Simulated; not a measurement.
A geometry relaxed with PBE0-D3(BJ)/def2-TZVP, charge 0, multiplicity 3:

```xyz
6

N     -1.2727     0.0490    -0.2404
Ge     0.2052    -0.4159     0.7896
S      2.1785    -0.5626    -0.2404
H     -1.7256     0.9080     0.0467
H     -1.9674    -0.6827    -0.3267
H      2.5820     0.7042    -0.0289
```

Write the SMILES and the bond lengths and angles.

`[NH2][Ge][SH]`
Bonds (Å): N1–Ge2 1.860, N1–H4 1.013, N1–H5 1.013, Ge2–S3 2.231, S3–H6 1.346. Angles (°): Ge2–N1–H4 114.2, Ge2–N1–H5 114.3, H4–N1–H5 109.3, N1–Ge2–S3 117.6, Ge2–S3–H6 97.5.
